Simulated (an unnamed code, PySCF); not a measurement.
Species: C₃H₆O, charge 0, singlet. C3H6O (SMILES CCC=O).
B3LYP-D3(BJ)/def2-TZVP minimum from the unnamed code:
```xyz
10

C     -1.5238     0.0613     0.0765
C     -0.3288    -0.3284    -0.7795
C      1.0078    -0.0772    -0.1359
O      1.1675     0.3908     0.9614
H     -1.5255    -0.4909     1.0163
H     -1.4953     1.1225     0.3239
H     -2.4572    -0.1461    -0.4476
H     -0.3236     0.2053    -1.7384
H     -0.3534    -1.3908    -1.0534
H      1.8839    -0.3607    -0.7585
```

Property: enthalpy of formation at 298 K (by atomisation, with ideal-gas terms from PySCF's Hessian at B3LYP-D3(BJ)/def2-TZVP and the atoms' measured values of the G2/97 table; no spin-orbit terms), in kcal/mol. Open shells are spin-unrestricted; no spin-orbit coupling. CBS(X,Y): correlation extrapolated as X^-3, Hartree-Fock from the larger set. A bracket is a step between two methods taken in the basis named. The functionals are non-relativistic, so their misses hold any scalar relativity. Double hybrids freeze cores in their MP2 part. '+ core + X2C': CCSD(T) terms for core correlation (cc-pwCVTZ) and scalar relativity (cc-pVTZ-DK). For partners of very few electrons the exact lower level stands in for a higher one.

Measured: -44.4 kcal/mol, -185.6 kJ/mol (CRC Handbook, as tabulated in the package chemicals); atomic spin-orbit terms, which the calculations lack, would raise the computed values.

### Question
How far off this value is PBE/def2-TZVPD (unnamed code), in which direction, and which of these levels come nearer: B3LYP/def2-TZVPD, wB97M-V/def2-TZVPD, B2PLYP/def2-TZVPD, CCSD(T)/CBS(cc-pVTZ,cc-pVQZ) + core + X2C?

### Answer
PBE gives -64.8 kcal/mol, 20.4 kcal/mol below it. Errors of the others: B3LYP/def2-TZVPD (unnamed code) 5.4; wB97M-V/def2-TZVPD (unnamed code) -1.0; B2PLYP/def2-TZVPD (unnamed code) 10.9; CCSD(T)/CBS(cc-pVTZ,cc-pVQZ) + core + X2C (unnamed code) -1.3; CCSD(T)/CBS(cc-pVTZ,cc-pVQZ) + [CCSDT(Q) - CCSD(T)]/cc-pVDZ + core + X2C (unnamed code) -2.1 kcal/mol. Nearer than PBE: B3LYP/def2-TZVPD, wB97M-V/def2-TZVPD, B2PLYP/def2-TZVPD, CCSD(T)/CBS(cc-pVTZ,cc-pVQZ) + core + X2C, CCSD(T)/CBS(cc-pVTZ,cc-pVQZ) + [CCSDT(Q) - CCSD(T)]/cc-pVDZ + core + X2C.
